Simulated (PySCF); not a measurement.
Sn(H)(NMe2) (C2H7NSn), SMILES C[N](C)[SnH] (connectivity only; charge and spin as stated), neutral, multiplicity 1.

Geometry: B3LYP-D3(BJ)/def2-SVP. The structure was generated by enumeration; whether it is a known compound was not checked. The def2 effective core potentials stand for the cores of Sn; spin–orbit coupling is left out.

Two levels are set side by side: PBE/def2-TZVP (PySCF) and ωB97X/def2-TZVP (PySCF). Same geometry, gas phase. Differences are taken from unrounded values.

```tsv
quantity	ωB97X	PBE	PBE minus ωB97X
orbital gap (eV)	8.33	2.62	-5.71
highest occupied level (eV)	-8.59	-5.29	3.30
lowest empty level (eV)	-0.27	-2.67	-2.40
dipole moment (D)	0.71	1.12	0.41
mean polarisability (bohr³)	79.3	84.9	5.6
```

Without exact exchange PBE keeps part of each electron's self-repulsion, which lifts occupied levels and narrows the gap. PBE's more diffuse valence density responds more strongly to a field. Differences between two approximate levels are no errors against the true value.

Rough cost on one machine, each run with all the roots and properties that it gave: ωB97X against PBE within a factor of 2.
